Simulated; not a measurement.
Reactions of C$_{2}$H$_{3}$F$_{3}$Ge (`C=[CH][Ge]([F])([F])[F]`).

Isolated molecules relaxed with PBE0-D4/def2-TZVP; ΔE leaves out vibrations. CBS: MP2 limit from def2 TZ/QZ plus the TZ coupled-cluster correction, frozen cores. This one scheme is used for every species, atoms too. Double bonds are as drawn, so ΔE can hold a change between cis and trans. Functionals use def2-TZVPP. Open shells (•) are unrestricted, without spin–orbit coupling. Spin–orbit coupling would lower the free atoms: a little for C, F; clearly for Ge. def2 core potentials past Kr. For Br, Ge, I outer-core shells are correlated without core-valence functions, so the limit isn't a true one: a few kJ/mol of doubt a bond, and 10 to 20 or more in all where bonds break to atoms. Scalar relativity is left out up to krypton. One conformer a species, not always the lowest. Close contacts that the SMILES don't draw, and that count in the energies: Ge···O 2.15 Å in `CC(=O)[O][Ge]([F])([F])[F]`.

```
                                                                                       reaction  CCSD/CBS(def2) (kcal/mol)  PBE-D4 (kcal/mol)  B2PLYP (kcal/mol)  ωB97X-V (kcal/mol)
                             `C=[CH][Ge]([F])([F])[F]` + HI → `[F][Ge]([F])([F])[I]` + ethylene                      -14.2              -15.7              -15.1               -14.5
                           `C=[CH][Ge]([F])([F])[F]` + HBr → `[F][Ge]([F])([F])[Br]` + ethylene                      -13.2              -14.0              -14.5               -13.9
                                              `C=[CH][Ge]([F])([F])[F]` → `[F][Ge][F]` + `C=CF`                       42.5               34.0               38.7                41.7
           `C=[CH][Ge]([F])([F])[F]` + `[OH][AlH][OH]` → `C=C[O][AlH][OH]` + `[F][GeH]([F])[F]`                       17.0               13.2               14.6                14.0
`C=[CH][Ge]([F])([F])[F]` + `O=C=[N][AlH][Cl]` → `O=C=[N][Ge]([F])([F])[F]` + `C=[CH][AlH][Cl]`                       26.0               25.0               25.7                25.0
             `C=[CH][Ge]([F])([F])[F]` + `F/C=C(/F)I` → `[F][Ge]([F])([F])[I]` + `C=C/C(F)=C\F`                      -28.4              -30.2              -29.9               -29.1
                           `C=[CH][Ge]([F])([F])[F]` + HCl → `[F][Ge]([F])([F])[Cl]` + ethylene                      -11.3              -11.9              -12.9               -12.5
                                           `C=[CH][Ge]([F])([F])[F]` → 2 C• + 3 F• + Ge• + 3 H•                      859.0              893.2              863.9               873.8
              `C=[CH][Ge]([F])([F])[F]` + acetic acid → `CC(=O)[O][Ge]([F])([F])[F]` + ethylene                       -3.4               -3.6               -4.4                -5.0
                           `C=[CH][Ge]([F])([F])[F]` + H₂S → `[F][Ge]([F])([F])[SH]` + ethylene                       -8.2               -9.9               -9.4                -8.9
```

Question: Give the CCSD(T)/CBS values in the same order. (Best estimate.)

Answer: The calculation gave: -14.3, -13.0, 42.6, 17.1, 25.7, -28.1, -11.2, 875.1, -4.2, -8.3 kcal/mol.

Largest T1 diagnostic: 0.015, for `[F][Ge][F]`.

Wall times of runs on species here (2 to 11 atoms): PBE-D4/def2-TZVPP single point (22 runs), 0.2 to 9 s each on 2 to 4 threads, plus one NVIDIA H100 GPU for one of the runs; PBE0-D4/def2-TZVPP single point (22 runs), 0.2 to 7 s each on 2 to 4 threads, plus one NVIDIA H100 GPU for one of the runs; wB97X-V/def2-TZVPP single point (22 runs), 0.45 to 11 s each on 2 to 4 threads, plus one NVIDIA H100 GPU for one of the runs; PBE0-D4/def2-TZVP relaxation (22 runs), 0.6 to 41 s each on 2 to 4 threads, plus one NVIDIA H100 GPU for one of the runs; CCSD(T)/def2-TZVPP single point (22 runs), 0.25 s to 3 min each on 2 to 4 threads, plus one NVIDIA H100 GPU for 2 of the runs; PBE0-D4/def2-TZVP vibrational analysis (21 runs), 1.5 s to 2.4 min each on 2 to 4 threads, plus one NVIDIA H100 GPU for one of the runs. They ran on various AMD EPYC, Arm Neoverse and Intel Xeon processors (where recorded). Some hosts and some GPUs were shared, and the program was a development build.
